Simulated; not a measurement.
Two members of one family (GaF3 adduct), computed with an electronic-structure code in the gas phase. The two geometries come from different levels. Binding counts from free atoms in the multiplicity of their measured ground term, without zero-point energy. The structures are stationary points that may keep the symmetry of their start.

First: Ga(PH3)F3 (singlet, charge 0, PBE0-D4/def2-SVP geometry).

| atom | x (Å) | y (Å) | z (Å) |
| --- | --- | --- | --- |
| Ga1 | 0.0986 | -1.0431 | 0.8903 |
| P2 | -0.0823 | 0.8468 | -0.7224 |
| H3 | -1.2413 | 0.8992 | -1.5310 |
| H4 | 0.9315 | 0.9537 | -1.7023 |
| H5 | -0.0719 | 2.1536 | -0.1852 |
| F6 | -0.0601 | -2.3963 | -0.2128 |
| F7 | -1.2703 | -0.6907 | 1.9248 |
| F8 | 1.6958 | -0.7232 | 1.5386 |

```
              level  HOMO (eV)  LUMO (eV)  gap (eV)  binding per atom (eV)
   PBE-D4/def2-TZVP      -8.20      -1.81      6.38                   3.28
r2SCAN-D4/def2-TZVP      -8.58      -1.56      7.02                   3.26
   PBE0-D4/def2-SVP      -9.61      -0.58      9.03                   3.19
  PBE0-D4/def2-TZVP      -9.78      -0.91      8.86                   3.19
  ωB97X-V/def2-TZVP     -12.12       1.28     13.40                   3.29
```

Second: Ga(OMe2)F3 (singlet, charge 0, PBE-D4/def2-SVP geometry).

Cartesian coordinates in Å:
```
Ga -1.2367 1.0490 0.8733
O -0.0793 -0.3500 -0.0502
C 1.0906 -0.7952 0.6565
C 0.0463 -0.2481 -1.4793
H 0.8034 -0.8237 1.7238
H 1.9338 -0.0888 0.5014
H 1.3686 -1.8100 0.3041
H 0.8322 0.4883 -1.7522
H 0.2922 -1.2462 -1.8977
H -0.9412 0.0890 -1.8444
F -2.6165 0.9767 -0.2327
F -0.1973 2.4736 0.7289
F -1.2961 0.2854 2.4684
```

Estimate how these quantities change from the first to the second (second minus first).


```json
{"level": "PBE-D4/def2-TZVP", "Δ HOMO (eV)": "0.19", "Δ LUMO (eV)": "0.07", "Δ gap (eV)": "-0.11", "Δ binding per atom (eV)": "0.67"}
{"level": "r2SCAN-D4/def2-TZVP", "Δ HOMO (eV)": "0.18", "Δ LUMO (eV)": "0.20", "Δ gap (eV)": "0.02", "Δ binding per atom (eV)": "0.63"}
{"level": "PBE0-D4/def2-SVP", "Δ HOMO (eV)": "-0.03", "Δ LUMO (eV)": "0.14", "Δ gap (eV)": "0.17", "Δ binding per atom (eV)": "0.71"}
{"level": "PBE0-D4/def2-TZVP", "Δ HOMO (eV)": "0.07", "Δ LUMO (eV)": "0.24", "Δ gap (eV)": "0.16", "Δ binding per atom (eV)": "0.66"}
{"level": "ωB97X-V/def2-TZVP", "Δ HOMO (eV)": "-0.09", "Δ LUMO (eV)": "0.23", "Δ gap (eV)": "0.32", "Δ binding per atom (eV)": "0.60"}
```

Wall-clock times: PBE0-D4/def2-SVP single point (2 runs, 8 to 13 atoms), 2.1 to 3.8 s each on 2 to 4 threads; PBE-D4/def2-TZVP single point (4 runs, 8 to 13 atoms), 2.8 to 27 s each on 2 to 4 threads; PBE-D4/def2-SVP relaxation (13 atoms), 11 s on 4 threads; wB97X-V/def2-TZVP single point (2 runs, 8 to 13 atoms), 12 to 21 s each on 2 to 4 threads; PBE0-D4/def2-TZVP single point (6 runs, 8 to 13 atoms), 8 to 48 s each on 2 to 4 threads; PBE0-D4/def2-SVP relaxation (8 atoms), 25 s on 2 threads; r2SCAN-D4/def2-TZVP single point (5 runs, 8 to 13 atoms), 6.5 to 55 s each on 2 to 4 threads. They ran on Arm Neoverse N1 or Arm Neoverse V2. This isn't a like-for-like benchmark. The hosts were shared, and the program was a development build.
